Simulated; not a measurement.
A set of 12 reactions (substitution), with CCSD(T)/CBS values in kJ/mol:

| reaction | ΔE |
| --- | --- |
| `C[Si@H](O)[Si@H](O)F` + `O[SiH](F)[NH][GeH3]` → `C[N]([GeH3])[SiH](O)F` + `O[SiH2][SiH](O)F` | 87.5 |
| `C=[C]([AlH2])SC` + `S[S][GeH3]` → `CS[S][GeH3]` + `C=[C]([AlH2])S` | -13.0 |
| `[CH3][Ga]([CH3])[NH2]` + `[OH][GeH2][SeH]` → `C[Se][GeH2][OH]` + `[CH3][GaH][NH2]` | 40.3 |
| `BCB` + `[OH][Al]([F])[SH]` → `BC[O][Al]([F])[SH]` + BH₃ | 130.0 |
| `CC(C)C(C)(C)C` + `BN[SiH2]F` → `BN(C)[SiH2]F` + `CC(C)C(C)C` | 39.1 |
| `NC(F)[SiH2]Cl` + HI → `FC(I)[SiH2]Cl` + NH₃ | 2.9 |
| `CN=C(O)O` + HCl → `C/N=C(/O)Cl` + H₂O | 14.5 |
| `N=C(N)BO` + H–F → `N=C(N)F` + `BO` | 47.0 |
| `BC(F)OC=O` + HBr → `BC(F)Br` + `O=CO` | -41.9 |
| `NC([SiH3])[SeH]` + `[SiH3]S` → `NC([SiH3])S[SiH3]` + H₂Se | -6.9 |
| `NC(N)(F)F` + H₂S → `NC(F)(F)S` + NH₃ | 43.5 |
| `C[N]=[V]([NH2])([NH2])[NH2]` + `O=COCO` → `COCOC=O` + `[NH]=[V]([NH2])([NH2])[NH2]` | 53.3 |

Isolated molecules relaxed with PBE0-D4/def2-TZVP; ΔE leaves out vibrations. CBS: MP2 limit from def2 TZ/QZ plus the TZ coupled-cluster correction, frozen cores. This one scheme is used for every species. Functionals use def2-TZVPP. Elements past krypton have def2 core potentials. For Br, Ga, Ge, I, Se, V outer-core shells are correlated without core-valence functions, which leaves a few kJ/mol of doubt a bond. Scalar relativity is left out up to krypton. One conformer a species, not always the lowest. Close contacts that the SMILES don't draw, and that count in the energies: Br···B 2.28 Å in `BC(F)Br`.

(1) Give the mean, mean absolute and largest difference (level minus CCSD(T)/CBS, kJ/mol) for: r2SCAN-D4, PBE0-D4, ωB97X-V, ωB97M-V, B2PLYP, PBE, r2SCAN, PBE0, HF/def2-TZVPP, MP2/def2-TZVPP, CCSD(T)/def2-TZVPP, HF/def2-QZVPP, SCS-MP2/def2-QZVPP, CCSD/CBS(def2). (Best estimate.)

The largest T1 diagnostic in the set is 0.032, for `[NH]=[V]([NH2])([NH2])[NH2]` (customary mark 0.02).

CCSD(T)/CBS is a level of theory with its own doubt, and the functionals carry their triple-zeta basis error, so these figures describe this set and don't rank the functionals.

Answers

(1) The program gave:
```tsv
level	mean	mean absolute	largest
r2SCAN-D4	-1.8	5.5	-21.1
PBE0-D4	-1.4	4.9	-14.7
ωB97X-V	-0.7	8.1	-22.7
ωB97M-V	-0.5	5.6	-18.8
B2PLYP	-0.6	4.6	-16.4
PBE	-3.8	6.5	-19.3
r2SCAN	-1.8	5.8	-22.4
PBE0	-0.8	5.9	-18.8
HF/def2-TZVPP	1.8	17.3	-36.1
MP2/def2-TZVPP	2.5	4.3	26.3
CCSD(T)/def2-TZVPP	0.8	3.7	8.9
HF/def2-QZVPP	1.6	17.1	36.2
SCS-MP2/def2-QZVPP	0.7	3.2	17.2
CCSD/CBS(def2)	1.1	2.7	7.1
```

Wall-clock times of runs on species here (2 to 23 atoms): PBE0-D4/def2-TZVPP single point (47 runs), 0.15 to 12 s each on 2 to 4 threads, plus one NVIDIA H100 GPU for 5 of the runs; CCSD(T)/def2-QZVPP single point (12 runs), 0.75 s to 8 min each on 2 threads, plus one NVIDIA H100 GPU for one of the runs; MP2/def2-QZVPP single point (35 runs), 5.5 to 55 s each on 2 to 4 threads, plus one NVIDIA H100 GPU for 8 of the runs; PBE0-D4/def2-TZVP vibrational analysis (35 runs), 0.8 s to 4.2 min each on 2 to 4 threads, plus one NVIDIA H100 GPU for 4 of the runs. They ran on various AMD EPYC, Arm Neoverse and Intel Xeon processors (where recorded). Some hosts and some GPUs were shared, and the program was a development build.
